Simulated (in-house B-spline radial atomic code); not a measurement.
## The meitnerium ion Mt²⁺: [Rn] 5f14 6d5 7s2

Method: Dirac-Kohn-Sham relativistic LDA, spherical fractional occupations, Fermi nucleus of rms radius 6.01962 fm. Calculated with a B-spline radial code for spherical atoms.

Screening seen three ways: the hydrogenic charge with the same mean radius, Z_r = [3n² - l(l+1)]/(2<r>), the one with the same energy, Z_e = n√(-2ε), and Slater's rules. Values are occupation-weighted means over j. An effective charge above Z reflects the relativistic contraction of the inner shells.

```csv
shell,electrons,ε (eV),<r> (bohr),Z_r,Z_e,Slater
1s,2,-176220,0.01041,144.08,113.81,108.70
2s,2,-35357,0.04271,140.48,101.95,104.85
2p,6,-28320,0.04196,119.17,91.25,104.85
3s,2,-9418.6,0.1126,119.86,78.93,97.75
3p,6,-7494.5,0.1195,104.57,70.41,97.75
3d,10,-5809.7,0.1122,93.59,61.99,87.85
4s,2,-2657.8,0.2417,99.28,55.91,81.25
4p,6,-2021.9,0.2654,86.66,48.76,81.25
4d,10,-1405.5,0.2777,75.62,40.65,69.85
4f,14,-886.5,0.2648,67.98,32.29,58.45
5s,2,-681.98,0.4807,78.02,35.40,51.35
5p,6,-467.77,0.5461,66.84,29.32,51.35
5d,10,-251.55,0.6273,55.00,21.50,37.85
6s,2,-132.68,1.004,53.78,18.74,19.35
6p,6,-76.6,1.237,42.84,14.24,19.35
5f,14,-71.88,0.7773,40.53,11.49,26.45
6d,5,-26.151,1.795,28.41,8.32,7.60
7s,2,-25.822,2.4,30.63,9.64,5.60
```

The least bound orbital is 6d5/2 at -25.08 eV, while the most diffuse is 7s1/2 (<r> = 2.4 bohr against 1.838 bohr): energy order and size order differ. The part-filled 6d shell lies below the filled 7s shell in orbital energy.

Spin-orbit splittings of the orbital energies (j = l + 1/2 above j = l - 1/2 when positive): 2p 9116 eV, 3p 2194 eV, 3d 391.2 eV, 4p 618.7 eV, 4d 103.6 eV, 4f 30.28 eV, 5p 173.9 eV, 5d 25.18 eV, 6p 33.54 eV, 5f 4.933 eV, 6d 2.674 eV.

For the 1s electron the small component carries 19 % of the norm, the zero-frequency Breit interaction raises the level by 936.4 eV, self-energy by 725.3 eV, and vacuum polarisation lowers it by 240.5 eV.

Time and hardware: the calculation behind this took 1.7 s of wall time on one thread (processor not recorded).
